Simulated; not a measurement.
Results of a calculation; reference values are marked as such.
Effect of the nuclear size on neutral astatine, [Hg] 6p5. Code: a radial shooting solver on a logarithmic mesh with Libxc functionals. Model: Dirac Kohn-Sham, PBE, spin-unpolarised, spherical densities, finite nucleus; open shells fill j = l - 1/2 first; Fermi nuclear charge, rms radius 5.5391 fm. The rms radius is varied about that value; shifts are against it.

rms radius (fm)  total energy shift (eV)  density at nucleus (e/bohr^3)  1s1/2 shift (meV)  2s1/2 shift (meV)  5s1/2 shift (meV)  6s1/2 shift (meV)  6p1/2 shift (meV)  6p3/2 shift (meV)
4.7249                             -48.3                      3.776e+06             -19100              -2990              -39.4              -5.51              0.228              0.445
5.2511                             -17.6                      3.593e+06              -6940              -1090              -14.3              -2.00              0.083              0.162
5.5391                                 0                      3.503e+06              0.000              0.000              0.000              0.000              0.000              0.000
5.877                               21.2                      3.407e+06               8390               1310               17.3               2.42             -0.100             -0.196
6.8519                              86.1                      3.168e+06              34000               5330               70.1               9.81             -0.404             -0.794

Slopes of the eigenvalues against <r^2> in GHz/fm^2, as finite differences over the two radii next to the reference (eigenvalue slopes, not the field-shift constants of lines): 1s1/2 532000, 2s1/2 83300, 5s1/2 1100, 6s1/2 154, 6p1/2 -6.34, 6p3/2 -12.4.

Cost: 5 timed runs behind this took 0.15 to 0.17 s of wall time each (median 0.16 s), on one thread (processor not recorded).
